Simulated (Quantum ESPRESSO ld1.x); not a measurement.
Results of a calculation; reference values are marked as such.
Rn+, 85 electrons, occupied as [Hg] 6p5. Level of theory: Dirac Kohn-Sham, relativistic LDA (MacDonald-Vosko exchange, VWN5 correlation), spin-unpolarised, spherical densities, point nucleus; open shells fill j = l - 1/2 first (ld1.x of Quantum ESPRESSO 7.5).

Radial electron density D(r) = 4 pi r^2 rho(r):

```
   r/bohr * D(r) (the largest magnitude, 163, reaches the edge; | marks zero)
 0.001718 |          *
 0.002066 |             *
 0.002463 |                *
 0.002961 |                    *
  0.00353 |                        *
 0.004244 |                             *
  0.00506 |                                 *
 0.006082 |                                     *
 0.007253 |                                        *
 0.008718 |                                          *
   0.0104 |                                          *
   0.0125 |                                         *
   0.0149 |                                       *
  0.01791 |                                      *
  0.02136 |                                     *
  0.02567 |                                        *
  0.03086 |                                             *
   0.0368 |                                                  *
  0.04423 |                                                      *
  0.05274 |                                                     *
   0.0634 |                                                *
   0.0756 |                                            *
  0.09087 |                                            *
   0.1084 |                                                 *
   0.1302 |                                                    *
   0.1553 |                                               *
   0.1867 |                                     *
   0.2226 |                              *
   0.2676 |                                *
   0.3191 |                                   *
   0.3835 |                                *
   0.4573 |                       *
   0.5497 |              *
   0.6555 |           *
   0.7879 |         *
   0.9396 |       *
    1.129 |     *
    1.358 |   *
    1.619 | *
    1.946 | *
     2.32 |*
    2.789 |*
    3.326 *
    3.997 *
    4.767 *
     5.73 *
    6.832 *
    8.212 *
```

D(r) has 4 maxima, at r = 0.00999, 0.0464, 0.129, 0.327 bohr, and minima at 0.0199, 0.0826, 0.232 bohr, inside which lie 2.04, 11.02, 30.05 electrons.

Timing: the run behind this took 0.81 s (wall time) on one thread of Intel Xeon at 2.6 GHz. The host was shared with other jobs, which can slow a run.
